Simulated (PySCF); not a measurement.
## Distorted geometries of Dy(NC)3

Dy(NC)3 (singlet in the valence; each metal's 4f electrons, 9 of them, lie in its core potential, out of spins and levels). PySCF 2.14.0, RKS r2SCAN, Dy lcecp-1-SVP with ECP55, N def2-SVP, C def2-SVP; non-relativistic Hamiltonian with scalar-relativistic core potentials where named; density fitting; no spin-orbit coupling. Relaxed geometry:

```xyz
7

Dy    0.0000    0.0000    0.0000
N     2.2044    0.0000    0.0000
C     3.3956    0.0001    0.0000
N    -1.1022    1.9091    0.0000
C    -1.6978    2.9406    0.0000
N    -1.1022   -1.9091    0.0000
C    -1.6977   -2.9407    0.0000
```

**Question.** Order these distorted geometries by energy above the relaxed one, lowest first.
A.
```xyz
7

Dy   -0.0028   -0.0035    0.0230
N     2.2223   -0.0124    0.0263
C     3.4053    0.0182   -0.0277
N    -1.1330    1.9143   -0.0097
C    -1.6976    2.9154    0.0111
N    -1.0432   -1.9220    0.0088
C    -1.7510   -2.9101   -0.0318
```
B.
```xyz
7

Dy   -0.0010    0.0230   -0.0218
N     2.1945   -0.0286    0.0221
C     3.4024   -0.0064   -0.0231
N    -1.1101    1.8936    0.0316
C    -1.7269    2.9609    0.0283
N    -1.0864   -1.9392    0.0035
C    -1.6726   -2.9034   -0.0407
```
C.
```xyz
7

Dy    0.0785    0.1570   -0.0676
N     2.2401   -0.0616    0.0118
C     3.2617    0.1502   -0.2868
N    -1.3303    1.8380    0.0361
C    -1.5776    2.7897   -0.0829
N    -1.1733   -2.0694    0.2700
C    -1.4990   -2.8040    0.1194
```

**Answer.** A (0.14 eV), B (0.34 eV), C (22.68 eV).

**Question.** Which forces (eV/Å) act in the one that lies 0.34 eV up?

**Answer.** 
```
Dy  -0.07 -0.76  0.00
N    1.78  0.12 -0.08
C   -1.71 -0.04  0.07
N   -2.00  3.52 -0.01
C    1.84 -3.20  0.01
N    4.16  6.99  0.28
C   -4.02 -6.63 -0.29
```
Forces carry noise of the integration grid, about 0.01 to 0.03 eV/Å.

No frequency check is given that shows the relaxed geometry to be a minimum. An lcecp potential fixes the number of 4f electrons, so in runs with it no electron can move into or out of that shell.

Timing: 4 timed runs behind this (inputs of 7 atoms) took 6.4 to 25 s of wall time each, on 2 threads of Arm Neoverse V2. The hosts were shared with other jobs, which can slow a run.
